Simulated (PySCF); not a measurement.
Isomers of C7H8ClN, one GFN2-xTB conformer each. Single-point energies are computed at PBE0/pcSseg-1 (PySCF, gas phase, no added dispersion term), electronic only.

```
                SMILES  GFN2-xTB relative energy (kcal/mol)
          NCc1ccccc1Cl                                 12.4
        Cc1cc(N)ccc1Cl                                  0.0
N#C[C@H]1CC/C(=C\Cl)C1                                 27.7
        Cc1cccc(Cl)c1N                                  0.6
```

Conformers: `[NH2:1][CH2:2][c:3]1[cH:4][cH:5][cH:6][cH:7][c:8]1[Cl:9]` with H–N1–C2–C3 -64° and 55°, N1–C2–C3–C4 -101°; `[N:1]#[C:2][C@H:3]1[CH2:4][CH2:5]/[C:6](=[CH:7]\[Cl:8])[CH2:9]1` with C2–C3–C4–C5 161°, C3–C4–C5–C6 -30°, C4–C5–C6–C7 -171°, C5–C6–C9–C3 15°.

Question: What does PBE0/pcSseg-1 give for the same structures?

Answer: 
```tsv
SMILES	PBE0/pcSseg-1 E (Eh)	PBE0/pcSseg-1 (kcal/mol)	GFN2-xTB (kcal/mol)	point group
Cc1cccc(Cl)c1N	-785.92661	0.0	0.6	–
Cc1cc(N)ccc1Cl	-785.92507	1.0	0.0	–
NCc1ccccc1Cl	-785.91146	9.5	12.4	C1
N#C[C@H]1CC/C(=C\Cl)C1	-785.88201	28.0	27.7	C1
```

GFN2-xTB puts Cc1cc(N)ccc1Cl lowest instead; measured from each level's own lowest isomer, the values differ by up to 2.9 kcal/mol (NCc1ccccc1Cl: 12.4 against 9.5). As drawn, the lowest has an aromatic ring and an N–H bond, which the highest lacks; the highest has a C≡N group and a C=C bond outside aromatic rings, which the lowest lacks. Neighbours under 2.5 kcal/mol apart (Cc1cccc(Cl)c1N and Cc1cc(N)ccc1Cl) can change places with a better method, another conformer or zero-point energy.

Question: Which frontier levels, dipoles and rotational constants go with these structures?

Answer: 
```
                SMILES  HOMO (eV, PBE0/pcSseg-1)  LUMO (eV)  dipole (D)       A, B, C (MHz)
        Cc1cccc(Cl)c1N                     -6.06      -0.16        2.17   2277, 1190, 785.9
        Cc1cc(N)ccc1Cl                     -5.87      -0.19        3.32  2883, 954.1, 720.4
          NCc1ccccc1Cl                     -6.77      -0.58        2.31   1908, 1319, 830.7
N#C[C@H]1CC/C(=C\Cl)C1                     -7.30      -0.44        2.48  5114, 596.4, 547.9
```

Run times: 4 timed runs behind this (PBE0/pcSseg-1 NMR shielding; inputs of 17 atoms) took 26 s to 2 min of wall time each, on one thread of Arm Neoverse N1 (where recorded). Some hosts were shared with other jobs.
